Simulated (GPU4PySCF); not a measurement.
Cu(hfac)(CO) (C₆HCuF₆O₃), SMILES [Cu]1([O]C(=CC(=[O]->1)C(F)(F)F)C(F)(F)F)<-[C-]#[O+], multiplicity 1. The structure is a stationary point at PBE-D3(BJ)/def2-TZVP. The multiplicity is an assumed one; other spin states were not compared. The isomer is the one that the SMILES or the coordinates give; other isomers of the formula were not compared. One conformer was computed; it need not be the lowest.

Computed equilibrium geometry at PBE-D3(BJ)/def2-TZVP (GPU4PySCF confirms it by a frequency run) as a Z-matrix (one conformer of several):
```
C
H 1 1.0855
C 1 1.4012 2 118.70
O 3 1.2690 1 128.25 2 -179.99
C 1 1.4012 2 118.70 3 -179.98
O 5 1.2689 1 128.24 2 -179.96
C 5 1.5476 6 113.11 1 179.90
F 7 1.3523 5 110.15 6 58.82
F 7 1.3528 8 108.03 5 120.25
F 7 1.3541 8 107.79 9 116.21
C 3 1.5476 4 113.10 1 -179.96
F 11 1.3525 3 110.12 4 -59.34
F 11 1.3526 12 108.03 3 -120.27
F 11 1.3541 12 107.78 13 -116.22
Cu 4 1.9562 3 123.09 1 -0.01
C 15 1.7831 4 132.75 3 179.95
O 16 1.1452 6 155.04 5 -179.85
```
Charge 0, spin multiplicity 1.
